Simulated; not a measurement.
**A rate constant, worked out**

An elementary step of C2H8OSi, singlet (C₂H₈OSi (C[SiH](C)O) → C₂H₆Si (C=[SiH]C) + H₂O; Si–O, C–H broken or loosened, O–H formed or tightened). The start structure is the reactant molecule, and the electronic barrier above it is 3.282 eV by CCSD(T) at an estimated basis limit (MP2 extrapolated from triple and quadruple zeta, plus CCSD(T) − MP2 in triple zeta). Basis: def2-TZVPP and def2-QZVPP; cores frozen in the correlated methods. Extrapolation: Hartree–Fock as exp(−7.88 √X), correlation as X^−2.97. Harmonic wavenumbers at PBE0-D4/def2-TZVP, in cm⁻¹:

Start: 139, 165, 175, 217, 250, 278, 615, 648, 699, 728, 764, 826, 846, 865, 925, 953, 1274, 1279, 1442, 1443, 1450, 1456, 2167, 3043, 3051, 3125, 3130, 3134, 3140, 3932.

Saddle: 340i, 154, 185, 220, 317, 334, 462, 580, 614, 635, 667, 777, 795, 836, 854, 882, 975, 1277, 1373, 1447, 1451, 1476, 2238, 2494, 3048, 3132, 3135, 3142, 3222, 3790.

(1) Work out the transition-state-theory rate constant at 900 K from these numbers alone (harmonic vibrations; rotation, path degeneracy and anharmonicity left out), and the Wigner tunnelling factor. Use 1 cm⁻¹ = 1.2398 × 10⁻⁴ eV and k_B = 8.617 × 10⁻⁵ eV/K.

T1 diagnostic: at most 0.013.

Answers

(1) Zero-point energies, half the sums: start 42159/2 cm⁻¹ = 2.6135 eV; saddle, real modes only, 40512/2 cm⁻¹ = 2.5114 eV.
Barrier with zero-point energy: 3.282 + 2.5114 − 2.6135 = 3.1799 eV.
k_BT = 0.07756 eV, so the barrier is 41.00 k_BT.
Vibrational partition functions from the zero-point level, ln q = −Σ ln(1 − exp(−hν/k_BT)): start 12.048, saddle 10.833.
k = (k_BT/h) exp(ln q‡ − ln q) exp(−E0/k_BT), with log₁₀(k_BT/h in s⁻¹) = 13.27: log₁₀ k = 13.27 + (-1.215 − 41.00)/2.3026 = -5.06, so k ≈ 9 × 10^(-6) s⁻¹.
Wigner factor: 1 + (hν‡/k_BT)²/24 = 1 + (0.54)²/24 = 1.01. A change of 1 kcal/mol (0.043 eV) in the barrier would change k by a factor of 1.7 at this temperature.

For scale, one of the runs: CCSD(T)/def2-TZVPP, 247 basis functions, launched by `dft run in.yaml --threads 4 --pin off --events-out ev --progress --plain --max-ram 9574MiB`. The run took 3.3 min on 4 CPU threads of an AMD EPYC (shared host), with 5.1 GiB of host memory at its peak.
